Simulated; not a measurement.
Reactions of CH5B2I (`BB(C)I`).

Calculated with an electronic-structure code (gas phase, PBE0-D4/def2-TZVP geometries, no zero-point term in ΔE). CBS: MP2 limit from def2 TZ/QZ plus the TZ coupled-cluster correction, frozen cores. This one scheme is used for every species. Functionals use def2-TZVPP. B3LYP here is the variant with VWN-RPA as its local correlation; programs differ in this. def2 core potentials past Kr. For I, Se outer-core shells are correlated without core-valence functions, which leaves a few kJ/mol of doubt a bond. Scalar relativity is left out up to krypton. One conformer a species, not always the lowest. Close contacts that the SMILES don't draw, and that count in the energies: I···B 2.66 Å in `BB(C)I`.

```tsv
reaction	B3LYP-D4 (eV)	HF/CBS(def2) (eV)	PBE0-D4 (eV)	CCSD(T)/CBS(def2) (eV)
`BB(C)I` + `BCl` → `BB(C)BCl` + HI	0.87	0.81	0.92	0.99
`BB(C)I` + `O[SiH2]S[SiH3]` → `BO[SiH2]S[SiH3]` + `CBI`	-1.39	-1.70	-1.23	-1.36
`BB(C)I` + `C[SiH](S)Cl` → `BS[SiH](C)Cl` + `CBI`	-0.90	-1.06	-0.85	-0.92
`BB(C)I` + `CCNC(C)(C)C` → `BN(CC)C(C)(C)C` + `CBI`	-1.53	-1.56	-1.42	-1.56
`BB(C)I` + `NCS` → `BNCS` + `CBI`	-1.64	-1.81	-1.52	-1.60
`BB(C)I` + `CN[SiH2]Cl` → `BN(C)[SiH2]Cl` + `CBI`	-1.39	-1.56	-1.28	-1.41
`BB(C)I` + `CC[SeH]` → `BC(C)[SeH]` + `CBI`	0.07	-0.17	0.15	0.04
```

Largest T1 diagnostic: 0.014, for `BB(C)BCl`.

Wall times of runs on species here (2 to 24 atoms): PBE0-D4/def2-TZVPP single point (17 runs), 0.35 to 6 s each on 2 to 4 threads, plus one NVIDIA H100 GPU for 2 of the runs; PBE0-D4/def2-TZVP vibrational analysis (12 runs), 3.1 s to 3.1 min each on 2 to 4 threads. They ran on various AMD EPYC, Arm Neoverse and Intel Xeon processors (where recorded). Some hosts and some GPUs were shared with other jobs. The program was a development build.
